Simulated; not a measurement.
These are PBE-D3(BJ)/def2-SVP run with values and carry that method's errors. Isolated molecules, 0 K electronic values unless said otherwise.

Reference species: cubic cage (HSiO1.5)7(methylSiO1.5) (neutral, multiplicity 1).

- LUMO = -0.26 eV
- dipole moment = 1.25 D

Changed species: cubic cage (HSiO1.5)7(ethylSiO1.5) (Y = ethyl; the reference has Y = methyl).

### Question
Give the shifts of the LUMO and dipole moment.

### Answer
the LUMO falls by 0.05 eV, to -0.31 eV; the dipole moment hardly moves.
